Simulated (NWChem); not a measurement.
Species: AlH₃SF₂; SMILES of its parts S.[F][AlH][F]

```xyz
7

Al    -0.4916     0.7997     0.0000
H     -2.0549     0.9667     0.0000
F      0.3744     1.0583     1.4111
F      0.3744     1.0583    -1.4111
S     -0.0061    -1.7115     0.0000
H      0.9017    -1.5143     0.9841
H      0.9017    -1.5143    -0.9841
```
Atoms are numbered in this order, from 1.

All runs use the structure optimised with PBE0/def2-SVP.

Symmetry labels are those of Cs in the frame above (b1 and b2, or b-type labels, depend on it).

Task: List the 6 lowest vertical singlet excitations from Hartree-Fock/6-31G* (spherical d), TDHF (NWChem).

Result: 
```
state  energy (eV)  oscillator strength  symmetry  leading excitation (squared amplitude)
-----  -----------  -------------------  --------  --------------------------------------
S1            7.48                0.002        a"                      HOMO → LUMO (0.53)
S2            9.11                0.016        a'                    HOMO → LUMO+1 (0.48)
S3            9.95                0.269        a'                    HOMO → LUMO+2 (0.35)
S4           10.49                0.005        a"                    HOMO → LUMO+3 (0.30)
S5           11.02                0.873        a'                    HOMO → LUMO+4 (0.76)
S6           11.06                0.297        a"                    HOMO−2 → LUMO (0.53)
```
